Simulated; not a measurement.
`C[Si](F)(F)F` + CH₃SH → `CS[Si](F)(F)F` + CH₄ at 600 K and 1 bar (ligand exchange at the Si–C bond).

Calculated with an electronic-structure code (gas phase, PBE0-D4/def2-TZVP geometries, no zero-point term in ΔE). CCSD(T)/CBS adds triple-zeta CCSD(T) − MP2 to the extrapolated MP2 energy (def2 sets, frozen cores). This one scheme is used for every species. One conformer a species, not always the lowest.

```csv
species,CCSD(T)/CBS energy (Eh),H − E (kJ/mol),S (J/(mol·K))
`C[Si](F)(F)F`,-628.55041,174.0,392.2
CH₃SH,-438.22835,152.3,296.8
`CS[Si](F)(F)F`,-1026.33397,191.9,461.4
CH₄,-40.46206,140.4,215.7
```

H − E and S are ideal-gas, rigid-rotor, harmonic terms from PBE0-D4/def2-TZVP, for one conformer and one mirror image of each species. 1 Eh = 2625.50 kJ/mol, R = 8.31446 J/(mol·K).

Question: By hand: ΔE, ΔH, ΔS and ΔG.

Answer: ΔE = (-1026.33397) + (-40.46206) − (-628.55041) − (-438.22835) = -0.01727 Eh = -45.3 kJ/mol. Δ(H − E) = 191.9 + 140.4 − 174.0 − 152.3 = 6.0, so ΔH = -39.3 kJ/mol. ΔS = 461.4 + 215.7 − 392.2 − 296.8 = -11.9 J/(mol·K). ΔG = -39.3 − 600 × (-11.9)/1000 = -32.2 kJ/mol.

Question: By hand: the equilibrium constant, and the temperature at which ΔG would vanish if ΔH and ΔS stayed fixed.

Answer: log₁₀ K = −ΔG/(RT ln 10) = 2.8. ΔG = 0 at ΔH/ΔS = 3303 K, far beyond where these terms or the molecules hold.

The number of gas molecules stays the same, so ΔS is small and ΔH decides. A doubt of 5 kJ/mol in ΔE shifts log₁₀ K by 0.4 here. Other conformers and mirror images would add mixing entropy, several J/(mol·K) or more a flexible species. Modes under 60 cm⁻¹, often nearly free rotors, make the harmonic entropy too high. These are equilibria of isolated gas molecules and say nothing of rates. Largest T1 diagnostic: 0.011 (customary marks: 0.02 for closed shells, 0.045 for open ones).

Wall times of runs on species here (5 to 9 atoms): PBE0-D4/def2-TZVP relaxation (4 runs), 0.85 to 37 s each; PBE0-D4/def2-TZVP vibrational analysis (4 runs), 1.7 s to 2.6 min each. They ran on 2 to 4 threads of Arm Neoverse V1 or Intel Xeon 6975P-C (where recorded). Some hosts were shared with other jobs. The program was a development build.
